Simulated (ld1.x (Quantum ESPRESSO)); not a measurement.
## As (Z = 33): PAW pseudisation with LDA (PZ), fully relativistic reference atom.

- Element: As
- Generator: ld1.x (Quantum ESPRESSO) 7.5
- Type: PAW
- Functional: LDA (PZ)
- Relativity: fully relativistic
- Frozen core: [Ar] 3d10
- Valence charge: 5
- Reference configuration: 4s2 4p0 (charge +3)
- Partial waves: 4s (bound): rcut 1.55, rcutus 1.65 bohr; 4s channel at -1.8 Ry: rcut 1.55, rcutus 1.65 bohr; 4p (bound, empty): rcut 1.75, rcutus 1.95 bohr; 4p channel at -2.1 Ry: rcut 1.75, rcutus 1.95 bohr
- Local potential: all-electron potential smoothed inside 1.25 bohr (lloc = -1)
- Core correction: Bessel-smoothed model core inside 0.75 bohr
- Augmentation charge: PSQ, inside the norm-conserving radii

Open shells are filled in proportion to 2j + 1 (rel_dist='average').

Calculated quality:

| Item | Value |
| --- | --- |
| Largest excitation error | -133 meV (all-electron minus pseudo) for 4s2 4p3.3, out of 7 test configurations |
| Density cutoff estimated by the generator | 91 Ry |

The ghost test of this file was not conclusive.

Generation and tests took about 1.4 s on one core of a shared server CPU.
